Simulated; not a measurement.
Gd44+, 20 electrons, occupied as [Ar] 3d2 (the NIST ground configuration).

All-electron calculation, Dirac Kohn-Sham, PBEsol, spin-unpolarised, spherical densities, finite nucleus; open shells fill j = l - 1/2 first; Fermi nuclear charge, rms radius 5.1569 fm. Program: a radial shooting solver on a logarithmic mesh with Libxc functionals.

Energy parts (Ry):
| part | energy |
|---|---|
| total | -19249.5609 |
| kinetic | 21252.4222 |
| electron-nucleus | -43052.1587 |
| Hartree | 2859.2346 |
| exchange-correlation | -309.0589 |

Orbitals (lengths in bohr, moments of r in powers of bohr; r(90%) holds 90 % of the orbital's charge):
| orbital | occ. | eigenvalue (Ry) | r(90%) | <r> | <r^2> | small-component weight |
|---|---|---|---|---|---|---|
| 1s1/2 | 2 | -3869.317 | 0.0396 | 0.02191 | 0.0006552 | 5.68e-02 |
| 2s1/2 | 2 | -794.6769 | 0.143 | 0.09206 | 0.01005 | 1.27e-02 |
| 2p1/2 | 2 | -765.8629 | 0.127 | 0.07686 | 0.007286 | 1.27e-02 |
| 2p3/2 | 4 | -714.0352 | 0.135 | 0.08352 | 0.008470 | 1.18e-02 |
| 3s1/2 | 2 | -296.9685 | 0.333 | 0.2285 | 0.05962 | 4.64e-03 |
| 3p1/2 | 2 | -285.7425 | 0.323 | 0.2165 | 0.05435 | 4.58e-03 |
| 3p3/2 | 4 | -273.1806 | 0.337 | 0.2271 | 0.05958 | 4.35e-03 |
| 3d3/2 | 2 | -256.1839 | 0.302 | 0.1969 | 0.04492 | 4.20e-03 |
| 3d5/2 | 0 | -253.2466 | 0.306 | 0.2002 | 0.04631 | 4.13e-03 |
| 4s1/2 | 0 | -152.4569 | 0.616 | 0.4372 | 0.2152 | 2.26e-03 |
| 4p1/2 | 0 | -147.6424 | 0.612 | 0.4298 | 0.2096 | 2.22e-03 |
| 4p3/2 | 0 | -143.0197 | 0.632 | 0.4443 | 0.2236 | 2.14e-03 |
| 4d3/2 | 0 | -136.0036 | 0.612 | 0.4217 | 0.2037 | 2.06e-03 |
| 4d5/2 | 0 | -134.9021 | 0.617 | 0.4259 | 0.2075 | 2.04e-03 |
| 4f5/2 | 0 | -128.3040 | 0.552 | 0.3780 | 0.1598 | 1.90e-03 |
| 4f7/2 | 0 | -127.9145 | 0.554 | 0.3799 | 0.1613 | 1.89e-03 |

The highest occupied level is 3d3/2 at -3485.6 eV. The electron density at the nucleus is 6.27e+05 e/bohr^3. Summed over all electrons, <r^2> = 0.6260 bohr^2, which gives a Langevin (diamagnetic) susceptibility term of -0.496 x 10^-6 cm^3/mol.

The run behind this took 0.06 s of wall time on one thread (processor not recorded).
